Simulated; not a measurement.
The same path of C2H7BFOSb (13 atoms, charge 0, multiplicity 1) was run 3 times with different band settings. The coordinate that changes most is the dihedral H10–C3–B4–O5.

The calculation used an electronic-structure code, RKS PBE0/def2-SVP.

Relaxed end points:

```xyz
13
Properties=species:S:1:pos:R:3
F -0.550 -1.872 -1.366
C 0.657 -1.623 -0.747
C 0.418 -1.217 0.688
B -0.384 0.134 0.870
O -0.341 1.054 -0.111
Sb -1.333 2.822 0.016
H 1.167 -0.818 -1.302
H 1.266 -2.541 -0.821
H 1.393 -1.068 1.195
H -0.072 -2.036 1.241
H -0.993 0.361 1.908
H 0.114 3.749 0.134
H -1.321 3.020 -1.691
```

```xyz
13
Properties=species:S:1:pos:R:3
F -0.248 -2.035 -1.501
C 0.660 -2.098 -0.462
C 0.325 -1.048 0.571
B 0.255 0.403 -0.051
O -0.716 1.249 0.336
Sb -0.866 3.132 -0.411
H 1.667 -1.931 -0.883
H 0.626 -3.121 -0.048
H 1.125 -1.041 1.337
H -0.613 -1.294 1.095
H 1.102 0.755 -0.863
H -2.577 3.134 -0.247
H -0.719 3.861 1.141
```

Common settings: spring 5.0 eV/Å²; optimiser quadratic models (default); start path through a guess of the saddle point; force threshold 0.05 eV/Å.

| run | movable images | climbing image | iteration limit | end points |
| --- | --- | --- | --- | --- |
| 1 | 7 | yes | 29 | relaxed |
| 2 | 2 | no | 60 | relaxed |
| 3 | 7 | yes | 28 | as typed, not relaxed |

(1) What does each run give, and how far can it be trusted?

Answers

(1) Run 1: not converged after 29 iterations, highest image 0.584 eV above the first end. The band didn't meet its force threshold, so its energies are provisional: the largest band force was still 1.18 eV/Å, and over the last iterations the top moved between 0.58 and 1.15 eV. Neighbouring images lie up to 2.3 Å apart, so the band is torn or far too coarse.
Run 2: converged after 32 iterations, highest image 0.091 eV above the first end. The dihedral H10–C3–B4–O5 jumps by 117° between images 0 and 1, so the path isn't resolved there. No image climbed, so the highest image needn't sit at the top of the path. So few images can step over the top or miss a turn of the path.
Run 3: not converged after 28 iterations, highest image 0.000 eV above the first end. The band didn't meet its force threshold, so its energies are provisional: the largest band force was still 0.10 eV/Å, and over the last iterations the top stayed at 0.00 eV. Neighbouring images lie up to 2.0 Å apart, so the band is torn or far too coarse. The end points aren't both relaxed to the band's threshold either. Inner images lie below an end point, which means an intermediate or an end that isn't the lowest structure nearby.

Timing: 5 timed runs behind this (inputs of 13 atoms; 2 unconverged or failed) lasted 3.1 to 27 min of wall time each (median 9 min), on 2 threads of Arm Neoverse N1. Of these: PBE0/def2-SVP relaxation (2 runs), 3.1 to 3.2 min each; PBE0/def2-SVP path search, 9 min. Launch command: `dft run input.yaml --threads 2 --pin off --max-ram 3072MiB --backend cpu --events-out ev --progress --plain --runs-dir out`. This isn't a like-for-like benchmark. The hosts were shared, and the program was a development build.
